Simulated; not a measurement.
Input:

Input:
```yaml
crystal:
  periodic: [false, false, false]
  atoms:
    - {symbol: Al, position_ang: [-0.01894506, 0.10619393, -0.05429022]}
    - {symbol: O, position_ang: [-0.19200605, 1.35142751, -0.98862644]}
    - {symbol: Cl, position_ang: [0.20354872, -1.49450591, 1.14678700]}
basis:
  gaussian:
    orbitals: def2-TZVP
hamiltonian:
  xc: b3lyp
  dispersion: d3bj
relax: {f_tol: 0.002, max_steps: 150}
```

Q: What final total energy does it print?

A: -778.00000 Eh (B3LYP-D3(BJ)/def2-TZVP). The basis has 105 functions.
